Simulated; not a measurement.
**Nudged elastic band run: CH2BF2N**

input.yaml

```yaml
crystal:
  periodic: [false, false, false]
  atoms:
    - { symbol: C, position_ang: [-0.749595, 0.249834, 0.951663] }
    - { symbol: "N", position_ang: [0.345684, 0.231215, 0.367926] }
    - { symbol: B, position_ang: [0.811303, -0.223447, -0.88488] }
    - { symbol: F, position_ang: [1.292821, -1.436699, -1.031341] }
    - { symbol: F, position_ang: [0.867231, 0.580489, -1.922022] }
    - { symbol: H, position_ang: [-1.670736, -0.138488, 0.52795] }
    - { symbol: H, position_ang: [-0.835408, 0.669098, 1.945104] }
basis:
  gaussian: { orbitals: "6-31G*" }
hamiltonian:
  xc: hf
neb:
  order_check: false
  images: 7
  f_tol: 0.2
  max_iterations: 60
  final_atoms:
    - { symbol: C, position_ang: [-1.12969073, -0.17570082, 1.12609719] }
    - { symbol: "N", position_ang: [-0.15439625, 0.44286949, 0.4482122] }
    - { symbol: B, position_ang: [0.60564829, -0.04002063, -0.67237947] }
    - { symbol: F, position_ang: [0.39478382, -1.22649871, -1.17336445] }
    - { symbol: F, position_ang: [1.52672689, 0.72343927, -1.20123217] }
    - { symbol: H, position_ang: [-1.25175299, -1.15594558, 0.65670019] }
    - { symbol: H, position_ang: [0.06998096, 1.36385898, 0.77036652] }
  initial_path:
    images:
      - { positions_ang: [[-0.749595, 0.249834, 0.951663], [0.345684, 0.231215, 0.367926], [0.811303, -0.223447, -0.88488], [1.292821, -1.436699, -1.031341], [0.867231, 0.580489, -1.922022], [-1.670736, -0.138488, 0.52795], [-0.835408, 0.669098, 1.945104]] }
      - { positions_ang: [[-0.77485683, 0.17153396, 0.9803773], [0.25278862, 0.32109663, 0.36185816], [0.76912671, -0.18099493, -0.87511814], [1.08160157, -1.42855482, -1.07499905], [1.06415538, 0.60770943, -1.84208775], [-1.5507944, -0.36158707, 0.60745689], [-0.78072104, 0.80279881, 1.7969126]] }
      - { positions_ang: [[-0.80011867, 0.09323392, 1.00909159], [0.15989323, 0.41097825, 0.35579033], [0.72695042, -0.13854286, -0.86535629], [0.87038213, -1.42041065, -1.11865711], [1.26107975, 0.63492986, -1.7621535], [-1.4308528, -0.58468615, 0.68696378], [-0.72603408, 0.93649963, 1.6487212]] }
      - { positions_ang: [[-0.8253805, 0.01493387, 1.03780589], [0.06699785, 0.50085988, 0.34972249], [0.68477413, -0.09609079, -0.85559443], [0.6591627, -1.41226647, -1.16231516], [1.45800413, 0.66215029, -1.68221926], [-1.31091119, -0.80778522, 0.76647066], [-0.67134712, 1.07020044, 1.5005298]] }
      - { positions_ang: [[-0.85064233, -0.06336617, 1.06652019], [-0.02589753, 0.5907415, 0.34365465], [0.64259785, -0.05363873, -0.84583257], [0.44794327, -1.40412229, -1.20597321], [1.6549285, 0.68937072, -1.60228501], [-1.19096959, -1.03088429, 0.84597755], [-0.61666016, 1.20390125, 1.3523384]] }
      - { positions_ang: [[-0.92040443, -0.09144983, 1.08141444], [-0.05802221, 0.5537735, 0.36979404], [0.63336046, -0.0502342, -0.8024693], [0.43465341, -1.35971639, -1.19782102], [1.6228781, 0.69788786, -1.5020218], [-1.20616544, -1.06214961, 0.79865821], [-0.44499988, 1.24389069, 1.20684543]] }
      - { positions_ang: [[-0.99016653, -0.11953349, 1.09630869], [-0.09014689, 0.5168055, 0.39593343], [0.62412307, -0.04682968, -0.75910602], [0.42136355, -1.3153105, -1.18966883], [1.5908277, 0.70640499, -1.40175859], [-1.22136129, -1.09341493, 0.75133887], [-0.2733396, 1.28388012, 1.06135246]] }
      - { positions_ang: [[-1.05992863, -0.14761716, 1.11120294], [-0.12227157, 0.47983749, 0.42207281], [0.61488568, -0.04342516, -0.71574275], [0.40807369, -1.2709046, -1.18151664], [1.55877729, 0.71492213, -1.30149538], [-1.23655714, -1.12468026, 0.70401953], [-0.10167932, 1.32386955, 0.91585949]] }
      - { positions_ang: [[-1.12969073, -0.17570082, 1.12609719], [-0.15439625, 0.44286949, 0.4482122], [0.60564829, -0.04002063, -0.67237947], [0.39478382, -1.22649871, -1.17336445], [1.52672689, 0.72343927, -1.20123217], [-1.25175299, -1.15594558, 0.65670019], [0.06998096, 1.36385898, 0.77036652]] }
```

Launched with:

```bash
$ dft run input.yaml --threads 1 --pin off --max-ram 2048MiB --backend cpu --events-out ev --progress --plain --runs-dir out
```

Output, in part (warnings, iteration lines, the closing report on the highest movable image, with atoms numbered from 0):

```
NEB end point (image 0): max|allowed force component| = 1.227e-2 eV/Å (the criterion of neb.relax_end_points is 4.000e-2)
NEB end point (image 8): max|allowed force component| = 1.699e-2 eV/Å (the criterion of neb.relax_end_points is 4.000e-2)
NEB iter   1: max|band force component| = 6.992e0 eV/Å  barrier→ = 5.3427 eV  barrier← = 3.9072 eV  Δτ_max = 0.1982 Å  (325 SCF iters)
NEB iter   2: max|band force component| = 4.126e0 eV/Å  barrier→ = 4.8792 eV  barrier← = 3.4437 eV  Δτ_max = 0.1956 Å  (267 SCF iters)
NEB iter   3: max|band force component| = 4.732e0 eV/Å  barrier→ = 4.6100 eV  barrier← = 3.1745 eV  Δτ_max = 0.1006 Å  (262 SCF iters)
NEB iter   4: max|band force component| = 3.198e0 eV/Å  barrier→ = 4.1691 eV  barrier← = 2.7336 eV  Δτ_max = 0.0944 Å  (255 SCF iters)
NEB iter   5: max|band force component| = 1.798e0 eV/Å  barrier→ = 4.0036 eV  barrier← = 2.5681 eV  Δτ_max = 0.0522 Å  (260 SCF iters)
NEB iter   6: max|band force component| = 1.328e0 eV/Å  barrier→ = 4.0773 eV  barrier← = 2.6419 eV  Δτ_max = 0.0495 Å  (253 SCF iters)
NEB iter   7: max|band force component| = 2.319e0 eV/Å  barrier→ = 4.1811 eV  barrier← = 2.7456 eV  CI = image 6  Δτ_max = 0.0996 Å  (255 SCF iters)
NEB iter   8: max|band force component| = 1.233e0 eV/Å  barrier→ = 4.4608 eV  barrier← = 3.0253 eV  CI = image 6  Δτ_max = 0.0543 Å  (248 SCF iters)
NEB iter   9: max|band force component| = 4.159e-1 eV/Å  barrier→ = 4.4219 eV  barrier← = 2.9864 eV  CI = image 6  Δτ_max = 0.0596 Å  (255 SCF iters)
NEB iter  10: max|band force component| = 6.988e-1 eV/Å  barrier→ = 4.4423 eV  barrier← = 3.0068 eV  CI = image 6  Δτ_max = 0.0301 Å  (249 SCF iters)
NEB iter  11: max|band force component| = 2.211e-1 eV/Å  barrier→ = 4.4194 eV  barrier← = 2.9839 eV  CI = image 6  Δτ_max = 0.0134 Å  (245 SCF iters)
NEB iter  12: max|band force component| = 3.600e-2 eV/Å  barrier→ = 4.4165 eV  barrier← = 2.9810 eV  CI = image 6  Δτ_max = 0.0000 Å  (476 SCF iters)
Total energy: -8626.40950743 eV, -317.0147022078 hartree
Atom 0 at    -0.928570    -0.027913     1.054545 Å, force     0.014039     0.021059     0.001849 eV/Å
Atom 1 at     0.014885     0.524776     0.323893 Å, force    -0.019640    -0.022497     0.026085 eV/Å
Atom 2 at     0.701765    -0.041592    -0.806580 Å, force     0.009543     0.025007    -0.001119 eV/Å
Atom 3 at     0.451346    -1.275278    -1.176515 Å, force    -0.003326    -0.010850    -0.012541 eV/Å
Atom 4 at     1.580300     0.644715    -1.483796 Å, force    -0.006395    -0.004039     0.011058 eV/Å
Atom 5 at    -1.270376    -1.036817     0.818435 Å, force     0.000972    -0.003708     0.001577 eV/Å
Atom 6 at    -0.488050     1.144111     1.224418 Å, force     0.004807    -0.004972    -0.026909 eV/Å
Dipole moment:    -0.127340    -0.036025     0.105317 e Å
```

The run converged. The threshold of 0.2 eV/Å is loose, so the images may lie well off the minimum-energy path. Neighbouring images differ by up to 2.5 eV, so the band resolves the path poorly. Another band between the same ends (7 images) ends at a top of the same energy, where a vibrational analysis finds 2 clearly imaginary modes. The orbitals stay closed-shell, which can raise the energy where a bond breaks towards radicals; this wasn't checked here.

Final band (atoms are numbered from 1 in the order of the input):

```tsv
image	path coordinate (Å)	energy (kJ/mol)	C1–H7 (Å)	N2–H7 (Å)
0	0.00	0.0	1.08	2.02
1	0.45	2.5	1.08	2.02
2	0.91	5.5	1.08	2.02
3	1.36	6.9	1.08	2.02
4	1.81	22.1	1.07	1.92
5	2.27	187.0	1.09	1.59
6	2.72	426.1	1.26	1.20
7	3.19	227.3	1.66	1.01
8	3.66	138.5	1.98	1.00
```

Run time: 42 s on 1 thread of AMD EPYC 9R45 (Zen 5) (shared host), peak memory 0.15 GiB.
